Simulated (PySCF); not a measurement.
Ga(CNMe)Cl3, C₂H₃Cl₃GaN.
Structure used (PBE0-D3(BJ)/def2-SVP), in Å, numbered top down from 1:
```
atom  x, y, z in Å
Ga1    0.055   -0.006   -2.392
C2     0.079   -0.009   -0.286
N3     0.041   -0.009    0.870
C4    -0.022   -0.009    2.277
H5    -1.075   -0.039    2.592
H6     0.450    0.904    2.663
H7     0.503   -0.891    2.666
Cl8    2.158    0.011   -2.881
Cl9   -1.047    1.815   -2.753
Cl10  -1.019   -1.844   -2.753
```

Computed with PySCF 2.14.0, density-fitted response routines, TDDFT CAM-B3LYP/def2-SVPD, vertical, gas phase, core orbitals frozen in the response. The CAM-B3LYP/def2-SVPD calculation is non-relativistic and has no spin–orbit coupling, an omission that weighs most on gallium.

Kohn–Sham orbitals with the atoms that hold most of them (Löwdin shares over 4%, at most four atoms; ? is withheld):

| orbital | ε (eV) | atoms |
| --- | --- | --- |
| LUMO+2 | 0.09 | C4 36%, Ga1 17%, H7 9%, H6 9% |
| LUMO+1 | -0.57 | C2 42%, N3 30%, Ga1 8%, C4 5% |
| LUMO | -0.59 | C2 42%, N3 30%, Ga1 8%, C4 5% |
| HOMO | ? | ? |
| HOMO-1 | -10.04 | Cl10 37%, Cl9 35%, Cl8 21%, Ga1 7% |
| HOMO-2 | -10.05 | Cl8 41%, Cl9 26%, Cl10 25%, Ga1 7% |
| HOMO-3 | -10.22 | Cl10 53%, Cl9 27%, Ga1 8%, Cl8 7% |

Problem. Give the leading atoms of the HOMO.

Solution. Cl10 (bonded to Ga) 35%; Cl9 (bonded to Ga) 34%; Cl8 (bonded to Ga) 31%.

Problem. What is the HOMO energy, and the HOMO–LUMO gap?

Solution. ε(HOMO) = -9.78 eV; the gap is 9.19 eV (0.3377 hartree).

Problem. The HOMO–LUMO gap is 9.19 eV. Where does the response calculation put the lowest singlet, and from which orbitals?

Solution. S1 is at 6.55 eV (f = 0.0083), 2.64 eV below the gap, made of HOMO→LUMO (92%). S1/S2 lie within about 0.01 eV of each other. Without the coupling terms of the response equations the lowest excitation would equal the gap.

Next come S2 at 6.55 eV (f 0.0081), HOMO→LUMO+1 (91%); S3 at 6.69 eV (f 0.0015), HOMO-1→LUMO (38%), HOMO-3→LUMO+1 (22%), HOMO-2→LUMO+1 (18%); S4 at 6.72 eV (f 0.0042), HOMO-1→LUMO+1 (30%), HOMO-3→LUMO (19%), HOMO-5→LUMO (17%); S5 at 6.73 eV (f 0.0000), HOMO-2→LUMO+1 (29%), HOMO-1→LUMO (27%), HOMO→LUMO+3 (25%).

Orbitals of the list HOMO-3 to LUMO+2 that lie within 0.01 eV of each other are written together with a slash and their weights summed (≥ marks a lower bound); for degenerate orbitals outside that list single weights are arbitrary.

The TDDFT CAM-B3LYP/def2-SVPD run behind this (10 atoms in its input) took 3 min of wall time on one thread of Intel Xeon at 2.5 GHz, with a peak memory of 1 GiB. The host was shared with other jobs.
